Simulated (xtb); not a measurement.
Species: Ge29H35(F)1 nanodot, groups spread as far apart as possible (charge 0, multiplicity 1).

Computed with GFN2-xTB (xtb).

```
xtb start.xyz --ohess tight --gfn 2 --chrg 0 --uhf 0 --iterations 400

# start.xyz
65

Ge     0.002000     0.002000    -0.002000
Ge    -1.413000    -1.413000     1.413000
Ge    -1.413000     1.417000    -1.417000
Ge     1.417000    -1.413000    -1.417000
Ge     1.417000     1.417000     1.413000
Ge    -2.828000    -2.828000    -0.002000
Ge    -2.828000     0.002000    -2.832000
Ge    -2.828000     0.002000     2.828000
Ge    -2.828000     2.832000    -0.002000
Ge     0.002000    -2.828000    -2.832000
Ge     0.002000    -2.828000     2.828000
Ge     0.002000     2.832000    -2.832000
Ge     0.002000     2.832000     2.828000
Ge     2.832000    -2.828000    -0.002000
Ge     2.832000     0.002000    -2.832000
Ge     2.832000     0.002000     2.828000
Ge     2.832000     2.832000    -0.002000
Ge    -4.243000    -1.413000    -1.417000
Ge    -4.243000     1.417000     1.413000
Ge    -1.413000    -4.243000    -1.417000
Ge    -1.413000    -1.413000    -4.247000
Ge    -1.413000     1.417000     4.243000
Ge    -1.413000     4.247000     1.413000
Ge     1.417000    -4.243000     1.413000
Ge     1.417000    -1.413000     4.243000
Ge     1.417000     1.417000    -4.247000
Ge     1.417000     4.247000    -1.417000
Ge     4.247000    -1.413000     1.413000
Ge     4.247000     1.417000    -1.417000
H     -3.722900     0.896800    -3.726800
H     -3.722900    -0.892900     3.722900
H     -3.722900     3.726800    -0.896800
H      0.896800    -3.722900    -3.726800
H     -0.892900    -3.722900     3.722900
H     -0.892900     3.726800    -3.726800
H      0.896800     3.726800     3.722900
H      3.726800    -3.722900    -0.896800
H      3.726800    -0.892900    -3.726800
H      3.726800     0.896800     3.722900
H      3.726800     3.726800     0.892900
H     -5.137900    -2.307900    -2.311800
H     -5.137900    -0.518200    -0.522100
H     -5.137900     0.522100     0.518200
H     -5.137900     2.311800     2.307900
H     -2.307900    -5.137900    -2.311800
H     -0.518200    -5.137900    -0.522100
H     -2.307900    -2.307900    -5.141800
H     -0.518200    -0.518200    -5.141800
H     -2.307900     2.311800     5.137900
H     -0.518200     0.522100     5.137900
H     -2.307900     5.141800     2.307900
H     -0.518200     5.141800     0.518200
H      0.522100    -5.137900     0.518200
H      2.311800    -5.137900     2.307900
H      0.522100    -0.518200     5.137900
H      2.311800    -2.307900     5.137900
H      0.522100     0.522100    -5.141800
H      2.311800     2.311800    -5.141800
H      0.522100     5.141800    -0.522100
H      2.311800     5.141800    -2.311800
H      5.141800    -2.307900     2.307900
H      5.141800    -0.518200     0.518200
H      5.141800     0.522100    -0.522100
H      5.141800     2.311800    -2.311800
F     -3.850000    -3.850000     1.020000
```

Output:

```
[...]
 113:  2.51 114: 36.14 115:  0.08 116:  0.07 117:  0.32 118:115.73 119: 21.50 120: 10.64
 121:244.14 122: 12.07 123: 11.03 124:  5.56 125: 77.63 126:357.87 127:164.80 128:560.07
 129: 98.42 130:  5.24 131:  8.49 132:  0.01 133: 70.98 134: 20.23 135:  6.16 136: 23.26
 137:  2.21 138:106.79 139:  8.17 140:  3.32 141: 74.60 142:  2.84 143:  5.47 144: 31.56
 145: 76.44 146:****** 147:****** 148:****** 149:  3.97 150: 14.40 151:  0.41 152: 12.92
 153:  0.94 154:  2.94 155: 84.66 156:225.58 157:****** 158:****** 159:****** 160:  7.78
 161: 12.19 162: 92.88 163:167.17 164: 65.24 165:  7.42 166: 15.89 167:****** 168:******
 169:158.34 170:901.03 171:929.02 172:  4.69 173:566.26 174:  2.58 175:  0.12 176: 23.42
 177: 94.72 178:  2.64 179: 50.33 180:479.60 181:513.72 182:504.87 183:134.31 184:288.66
 185:249.33 186: 16.13 187:****** 188:****** 189:****** 190:166.99 191:414.58 192:287.72
 193:366.09 194:218.30 195: 39.48
 Raman intensities (Ä⁴*amu⁻¹)
   1:  0.00   2:  0.00   3:  0.00   4:  0.00   5:  0.00   6:  0.00   7:  0.00   8:  0.00
   9:  0.00  10:  0.00  11:  0.00  12:  0.00  13:  0.00  14:  0.00  15:  0.00  16:  0.00
  17:  0.00  18:  0.00  19:  0.00  20:  0.00  21:  0.00  22:  0.00  23:  0.00  24:  0.00
  25:  0.00  26:  0.00  27:  0.00  28:  0.00  29:  0.00  30:  0.00  31:  0.00  32:  0.00
  33:  0.00  34:  0.00  35:  0.00  36:  0.00  37:  0.00  38:  0.00  39:  0.00  40:  0.00
  41:  0.00  42:  0.00  43:  0.00  44:  0.00  45:  0.00  46:  0.00  47:  0.00  48:  0.00
  49:  0.00  50:  0.00  51:  0.00  52:  0.00  53:  0.00  54:  0.00  55:  0.00  56:  0.00
Refinement of some symmetry elements was terminated before convergence was reached.
Some symmetry elements may remain unidentified.
Molecule has the following symmetry elements: (sigma)
It seems to be the Cs point group
  57:  0.00  58:  0.00  59:  0.00  60:  0.00  61:  0.00  62:  0.00  63:  0.00  64:  0.00
  65:  0.00  66:  0.00  67:  0.00  68:  0.00  69:  0.00  70:  0.00  71:  0.00  72:  0.00
  73:  0.00  74:  0.00  75:  0.00  76:  0.00  77:  0.00  78:  0.00  79:  0.00  80:  0.00
  81:  0.00  82:  0.00  83:  0.00  84:  0.00  85:  0.00  86:  0.00  87:  0.00  88:  0.00
  89:  0.00  90:  0.00  91:  0.00  92:  0.00  93:  0.00  94:  0.00  95:  0.00  96:  0.00
  97:  0.00  98:  0.00  99:  0.00 100:  0.00 101:  0.00 102:  0.00 103:  0.00 104:  0.00
 105:  0.00 106:  0.00 107:  0.00 108:  0.00 109:  0.00 110:  0.00 111:  0.00 112:  0.00
 113:  0.00 114:  0.00 115:  0.00 116:  0.00 117:  0.00 118:  0.00 119:  0.00 120:  0.00
 121:  0.00 122:  0.00 123:  0.00 124:  0.00 125:  0.00 126:  0.00 127:  0.00 128:  0.00
 129:  0.00 130:  0.00 131:  0.00 132:  0.00 133:  0.00 134:  0.00 135:  0.00 136:  0.00
 137:  0.00 138:  0.00 139:  0.00 140:  0.00 141:  0.00 142:  0.00 143:  0.00 144:  0.00
 145:  0.00 146:  0.00 147:  0.00 148:  0.00 149:  0.00 150:  0.00 151:  0.00 152:  0.00
 153:  0.00 154:  0.00 155:  0.00 156:  0.00 157:  0.00 158:  0.00 159:  0.00 160:  0.00
 161:  0.00 162:  0.00 163:  0.00 164:  0.00 165:  0.00 166:  0.00 167:  0.00 168:  0.00
 169:  0.00 170:  0.00 171:  0.00 172:  0.00 173:  0.00 174:  0.00 175:  0.00 176:  0.00
 177:  0.00 178:  0.00 179:  0.00 180:  0.00 181:  0.00 182:  0.00 183:  0.00 184:  0.00
 185:  0.00 186:  0.00 187:  0.00 188:  0.00 189:  0.00 190:  0.00 191:  0.00 192:  0.00
 193:  0.00 194:  0.00 195:  0.00
 output can be read by thermo (or use thermo option).
 writing <g98.out> molden fake output.
 recommended (thermochemical) frequency scaling factor: 1.0
           -------------------------------------------------
          |             Thermodynamic Functions             |
           -------------------------------------------------

cs  symmetry found (for desy threshold:  0.10E+00) used in thermo
 inverting freq            1   8.0571744418939844

          ...................................................
          :                      SETUP                      :
          :.................................................:
          :  # frequencies                         189      :
          :  # imaginary freq.                       0      :
          :  linear?                             false      :
          :  only rotor calc.                    false      :
          :  symmetry                               cs      :
          :  rotational number                       1      :
          :  scaling factor                  1.0000000      :
          :  rotor cutoff                   50.0000000 cm⁻¹ :
          :  imag. cutoff                  -20.0000000 cm⁻¹ :
          :.................................................:

    mode    ω/cm⁻¹     T·S(HO)/kcal·mol⁻¹    T·S(FR)/kcal·mol⁻¹   T·S(vib)
   ------------------------------------------------------------------------
       1      8.06    -2.51646 (  0.07%)    -1.59730 ( 99.93%)    -1.59792
       2     20.06    -1.97632 (  2.52%)    -1.32715 ( 97.48%)    -1.34354
       3     21.47    -1.93589 (  3.29%)    -1.30692 ( 96.71%)    -1.32762
       4     21.77    -1.92765 (  3.47%)    -1.30280 ( 96.53%)    -1.32449
       5     25.84    -1.82636 (  6.66%)    -1.25210 ( 93.34%)    -1.29033
       6     29.06    -1.75683 ( 10.24%)    -1.21728 ( 89.76%)    -1.27256
       7     29.87    -1.74070 ( 11.29%)    -1.20920 ( 88.71%)    -1.26922
       8     31.55    -1.70827 ( 13.68%)    -1.19296 ( 86.32%)    -1.26347
       9     31.64    -1.70662 ( 13.81%)    -1.19213 ( 86.19%)    -1.26321
      10     33.62    -1.67072 ( 16.97%)    -1.17415 ( 83.03%)    -1.25840
      11     36.38    -1.62398 ( 21.90%)    -1.15072 ( 78.10%)    -1.25436
      12     36.85    -1.61646 ( 22.78%)    -1.14695 ( 77.22%)    -1.25391
      13     37.88    -1.60023 ( 24.77%)    -1.13882 ( 75.23%)    -1.25311
      14     38.30    -1.59366 ( 25.61%)    -1.13552 ( 74.39%)    -1.25285
      15     40.83    -1.55586 ( 30.78%)    -1.11656 ( 69.22%)    -1.25178
      16     41.38    -1.54792 ( 31.94%)    -1.11258 ( 68.06%)    -1.25162
      17     41.89    -1.54074 ( 33.00%)    -1.10898 ( 67.00%)    -1.25148
      18     46.46    -1.47965 ( 42.70%)    -1.07832 ( 57.30%)    -1.24970
      19     46.87    -1.47445 ( 43.57%)    -1.07571 ( 56.43%)    -1.24943
      20     48.26    -1.45723 ( 46.46%)    -1.06706 ( 53.54%)    -1.24832
      21     49.92    -1.43722 ( 49.84%)    -1.05701 ( 50.16%)    -1.24652
      22     50.26    -1.43321 ( 50.52%)    -1.05499 ( 49.48%)    -1.24609
      23     50.82    -1.42668 ( 51.63%)    -1.05171 ( 48.37%)    -1.24531
      24     70.68    -1.23263 ( 79.97%)    -0.95400 ( 20.03%)    -1.17683
      25     70.74    -1.23215 ( 80.03%)    -0.95375 ( 19.97%)    -1.17654
      26     73.22    -1.21195 ( 82.14%)    -0.94356 ( 17.86%)    -1.16401
      27     74.01    -1.20562 ( 82.76%)    -0.94036 ( 17.24%)    -1.15990
      28     75.03    -1.19763 ( 83.53%)    -0.93632 ( 16.47%)    -1.15458
      29     76.10    -1.18929 ( 84.30%)    -0.93210 ( 15.70%)    -1.14890
      30     76.49    -1.18633 ( 84.56%)    -0.93060 ( 15.44%)    -1.14685
      31     76.70    -1.18475 ( 84.70%)    -0.92980 ( 15.30%)    -1.14574
      32     78.55    -1.17080 ( 85.90%)    -0.92275 ( 14.10%)    -1.13581
      33     82.07    -1.14514 ( 87.89%)    -0.90976 ( 12.11%)    -1.11664
      34     82.32    -1.14331 ( 88.02%)    -0.90883 ( 11.98%)    -1.11523
      35     87.66    -1.10665 ( 90.43%)    -0.89024 (  9.57%)    -1.08593
      36     90.85    -1.08578 ( 91.60%)    -0.87964 (  8.40%)    -1.06845
      37     91.67    -1.08052 ( 91.87%)    -0.87697 (  8.13%)    -1.06397
      38     92.39    -1.07598 ( 92.10%)    -0.87466 (  7.90%)    -1.06007
      39     93.69    -1.06786 ( 92.50%)    -0.87053 (  7.50%)    -1.05305
      40    107.18    -0.98966 ( 95.48%)    -0.83067 (  4.52%)    -0.98247
      41    114.55    -0.95119 ( 96.50%)    -0.81097 (  3.50%)    -0.94628
      42    116.80    -0.93996 ( 96.75%)    -0.80520 (  3.25%)    -0.93558
      43    118.50    -0.93164 ( 96.93%)    -0.80093 (  3.07%)    -0.92762
      44    118.76    -0.93035 ( 96.95%)    -0.80027 (  3.05%)    -0.92639
      45    133.11    -0.86483 ( 98.05%)    -0.76649 (  1.95%)    -0.86291
      46    143.87    -0.82044 ( 98.56%)    -0.74346 (  1.44%)    -0.81934
      47    144.03    -0.81978 ( 98.57%)    -0.74312 (  1.43%)    -0.81869
      48    163.53    -0.74792 ( 99.13%)    -0.70551 (  0.87%)    -0.74755
      49    177.13    -0.70317 ( 99.37%)    -0.68184 (  0.63%)    -0.70303
      50    178.66    -0.69839 ( 99.39%)    -0.67930 (  0.61%)    -0.69827
      51    180.62    -0.69231 ( 99.42%)    -0.67607 (  0.58%)    -0.69222
      52    185.60    -0.67720 ( 99.48%)    -0.66801 (  0.52%)    -0.67715
      53    186.98    -0.67309 ( 99.49%)    -0.66581 (  0.51%)    -0.67306
      54    187.46    -0.67167 ( 99.50%)    -0.66505 (  0.50%)    -0.67164
      55    187.66    -0.67108 ( 99.50%)    -0.66474 (  0.50%)    -0.67105
      56    188.57    -0.66842 ( 99.51%)    -0.66331 (  0.49%)    -0.66839
      57    206.50    -0.61848 ( 99.66%)    -0.63640 (  0.34%)    -0.61854
      58    213.31    -0.60081 ( 99.70%)    -0.62678 (  0.30%)    -0.60089
      59    214.02    -0.59902 ( 99.70%)    -0.62580 (  0.30%)    -0.59910
      60    215.02    -0.59649 ( 99.71%)    -0.62442 (  0.29%)    -0.59657
      61    217.81    -0.58951 ( 99.72%)    -0.62060 (  0.28%)    -0.58959
      62    223.69    -0.57514 ( 99.75%)    -0.61271 (  0.25%)    -0.57523
      63    224.26    -0.57377 ( 99.75%)    -0.61196 (  0.25%)    -0.57386
      64    226.18    -0.56919 ( 99.76%)    -0.60943 (  0.24%)    -0.56929
      65    230.23    -0.55966 ( 99.78%)    -0.60417 (  0.22%)    -0.55976
      66    232.85    -0.55361 ( 99.79%)    -0.60081 (  0.21%)    -0.55372
      67    233.62    -0.55186 ( 99.79%)    -0.59984 (  0.21%)    -0.55196
      68    234.86    -0.54904 ( 99.79%)    -0.59828 (  0.21%)    -0.54915
      69    235.00    -0.54873 ( 99.80%)    -0.59810 (  0.20%)    -0.54883
      70    237.09    -0.54402 ( 99.80%)    -0.59548 (  0.20%)    -0.54412
      71    238.38    -0.54113 ( 99.81%)    -0.59387 (  0.19%)    -0.54123
      72    240.49    -0.53645 ( 99.81%)    -0.59126 (  0.19%)    -0.53655
      73    240.74    -0.53589 ( 99.81%)    -0.59095 (  0.19%)    -0.53599
      74    241.69    -0.53382 ( 99.82%)    -0.58979 (  0.18%)    -0.53392
      75    247.65    -0.52093 ( 99.83%)    -0.58256 (  0.17%)    -0.52104
      76    248.22    -0.51972 ( 99.84%)    -0.58188 (  0.16%)    -0.51982
      77    252.39    -0.51097 ( 99.85%)    -0.57694 (  0.15%)    -0.51107
      78    254.63    -0.50634 ( 99.85%)    -0.57433 (  0.15%)    -0.50644
      79    259.12    -0.49721 ( 99.86%)    -0.56915 (  0.14%)    -0.49731
      80    260.23    -0.49499 ( 99.86%)    -0.56788 (  0.14%)    -0.49509
      81    263.92    -0.48769 ( 99.87%)    -0.56372 (  0.13%)    -0.48778
      82    265.74    -0.48412 ( 99.87%)    -0.56168 (  0.13%)    -0.48422
      83    266.14    -0.48335 ( 99.88%)    -0.56124 (  0.12%)    -0.48345
      84    266.42    -0.48281 ( 99.88%)    -0.56093 (  0.12%)    -0.48290
      85    268.94    -0.47794 ( 99.88%)    -0.55814 (  0.12%)    -0.47804
      86    271.39    -0.47327 ( 99.88%)    -0.55545 (  0.12%)    -0.47337
      87    274.87    -0.46672 ( 99.89%)    -0.55167 (  0.11%)    -0.46682
      88    276.17    -0.46431 ( 99.89%)    -0.55028 (  0.11%)    -0.46440
      89    278.74    -0.45957 ( 99.90%)    -0.54753 (  0.10%)    -0.45966
      90    280.70    -0.45599 ( 99.90%)    -0.54545 (  0.10%)    -0.45608
      91    281.02    -0.45541 ( 99.90%)    -0.54512 (  0.10%)    -0.45550
      92    295.17    -0.43056 ( 99.92%)    -0.53056 (  0.08%)    -0.43065
      93    299.29    -0.42363 ( 99.92%)    -0.52646 (  0.08%)    -0.42371
   ------------------------------------------------------------------------

   temp. (K)  partition function   enthalpy   heat capacity  entropy
                                   cal/mol     cal/K/mol   cal/K/mol   J/K/mol
 298.15  VIB  0.916E+40            46024.712    224.165    304.837
         ROT  0.306E+09              888.752      2.981     41.808
         INT  0.280E+49            46913.465    227.146    346.644
         TR   0.972E+29             1481.254      4.968     48.856
         TOT                       48394.7187   232.1138   395.4997  1654.7709

       T/K    H(0)-H(T)+PV         H(T)/Eh          T*S/Eh         G(T)/Eh
   ------------------------------------------------------------------------
    298.15    0.771219E-01    0.329665E+00    0.187915E+00    0.141751E+00
   ------------------------------------------------------------------------

         :::::::::::::::::::::::::::::::::::::::::::::::::::::
         ::                  THERMODYNAMIC                  ::
         :::::::::::::::::::::::::::::::::::::::::::::::::::::
         :: total free energy         -78.870250565518 Eh   ::
         ::.................................................::
         :: total energy              -79.012001090655 Eh   ::
         :: zero point energy           0.252543315219 Eh   ::
         :: G(RRHO) w/o ZPVE           -0.110792790082 Eh   ::
         :: G(RRHO) contrib.            0.141750525137 Eh   ::
         :::::::::::::::::::::::::::::::::::::::::::::::::::::
imag cut-off (cm-1) :    5.00
 found            1  significant imaginary frequency
 writing imag mode distorted coords to xtbhess.xyz
 for further optimization.

optimized geometry written to: xtbopt.xyz

           -------------------------------------------------
          | TOTAL ENERGY              -79.012001090655 Eh   |
          | TOTAL ENTHALPY            -78.682335882096 Eh   |
          | TOTAL FREE ENERGY         -78.870250565518 Eh   |
          | GRADIENT NORM               0.000325089796 Eh/α |
          | HOMO-LUMO GAP               3.077619544796 eV   |
           -------------------------------------------------

------------------------------------------------------------------------
```

Cost: around 2.2 core-minutes (rough).
